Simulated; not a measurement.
Computed with an electronic-structure code on PBE0-D4/def2-TZVP structures; ΔE is electronic, products minus reactants. CBS: MP2 limit from def2 TZ/QZ plus the TZ coupled-cluster correction, frozen cores. Each species was taken in one conformer, which may not be the lowest.

Reaction (formal exchange of groups at the Si–C bond): `O[Si](O)(O)CF` + `CO[SiH](O)Cl` → `O[SiH](Cl)[Si](O)(O)O` + `COCF`

`O[Si](O)(O)CF`:

Z-matrix (Å, degrees):
```
Si
O 1 1.637
O 1 1.629 2 106.8
O 1 1.636 2 107.8 3 -123.8
C 1 1.882 2 115.0 3 115.7
H 2 0.958 1 116.2 3 147.8
H 3 0.958 1 117.4 2 -30.8
H 4 0.959 1 116.3 2 -127.9
F 5 1.401 1 109.6 2 90.7
H 5 1.094 1 112.4 2 -29.5
H 5 1.095 1 111.0 2 -150.3
```

`CO[SiH](O)Cl`:

```xyz
10

C     0.483    0.200    1.558
O    -0.295   -0.382    0.534
Si   -0.052   -0.239   -1.064
O    -1.311   -0.886   -1.854
Cl    0.162    1.761   -1.502
H     0.538    1.286    1.442
H     0.010   -0.032    2.512
H     1.499   -0.208    1.563
H     1.158   -0.932   -1.537
H    -2.192   -0.567   -1.651
```

`O[SiH](Cl)[Si](O)(O)O`:

```xyz
12

O     0.784    2.095   -0.457
Si   -0.533    1.135   -0.695
Cl   -2.143    1.862    0.389
Si    0.109   -0.923    0.213
O     1.115   -0.602    1.469
O    -1.111   -1.828    0.816
O     0.780   -1.766   -1.011
H     0.755    3.002   -0.769
H    -0.977    1.181   -2.111
H     1.722    0.132    1.353
H    -1.445   -1.585    1.682
H     0.945   -2.702   -0.880
```

`COCF`:

Cartesian coordinates in Å:
```
C -1.121 -0.347 0.009
O 0.222 -0.788 -0.021
C 1.135 0.222 -0.071
F 1.183 0.918 1.124
H -1.333 0.313 -0.841
H -1.748 -1.234 -0.061
H -1.345 0.182 0.939
H 0.892 0.961 -0.847
H 2.116 -0.227 -0.232
```

| species | CCSD(T)/CBS(def2) energy (Eh) |
| --- | --- |
| `O[Si](O)(O)CF` | -655.61803 |
| `CO[SiH](O)Cl` | -940.41141 |
| `O[SiH](Cl)[Si](O)(O)O` | -1341.91464 |
| `COCF` | -254.05716 |

Task: Work out ΔE.

Result: ΔE = (-1341.91464) + (-254.05716) − (-655.61803) − (-940.41141) = 0.05764 Eh = +36.2 kcal/mol.

Largest T1 diagnostic among the species: 0.012.

From PBE to PBE0 (25 % exact exchange), in def2-TZVPP and without D4, ΔE moves by +2.4 kcal/mol. In def2-TZVPP, CCSD(T) changes the Hartree–Fock value by −2.8 kcal/mol (the triples alone add −0.8 kcal/mol) and MP2 changes it by −0.9 kcal/mol.

Wall times of runs on species here (9 to 12 atoms): PBE0-D4/def2-TZVPP single point (4 runs), 1.4 to 4.4 s each on 2 to 4 threads, plus one NVIDIA H100 GPU for one of the runs; CCSD(T)/def2-TZVPP single point (4 runs), 3.9 s to 5.7 min each on 2 to 4 threads, plus one NVIDIA H100 GPU for 2 of the runs; PBE0-D4/def2-TZVP relaxation (4 runs), 11 to 55 s each on 2 to 4 threads, plus one NVIDIA H100 GPU for 2 of the runs; PBE0-D4/def2-TZVP vibrational analysis, 52 s on 4 threads. They ran on AMD EPYC 7R13 or Arm Neoverse V1. The hosts and some GPUs were shared, and the program was a development build.
